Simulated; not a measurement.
Cartesian coordinates in Å:
```
C -2.1058 -0.4811 -0.0058
C -0.8049 -0.1426 -0.0609
Al 0.2267 -0.9243 1.3939
S -0.2578 0.8907 -1.3568
C 1.4996 1.0706 -1.0348
H -2.8430 -0.1419 -0.7322
H -2.4780 -1.1222 0.7875
H 1.7847 -0.7073 1.5945
H -0.6155 -1.8191 2.3945
H 1.8838 1.7148 -1.8267
H 2.0208 0.1136 -1.0800
H 1.6894 1.5489 -0.0733
```

Total charge 0; spin multiplicity 1.

Task: List the ωB97M-V/def2-TZVPP orbital energies in eV. (Best estimate.)

Result: Computed: Occupied: -2426.82, -1532.11, -282.12, -281.92, -281.64, -220.75, -163.88, -163.79, -163.66, -116.72, -76.41, -76.19, -76.19, -25.53, -23.66, -20.77, -17.60, -15.63, -15.08, -14.66, -13.51, -12.75, -12.39, -11.51, -10.78, -10.00, -8.23. Lowest empty: -0.07, 2.10, 2.15, 2.54, 2.72, 3.78, 3.89, 4.07.

Wall time of a run on this molecule: wB97M-V/def2-TZVPP single point, 14 s. It ran on 4 threads of Arm Neoverse V1. Shared host; development build.
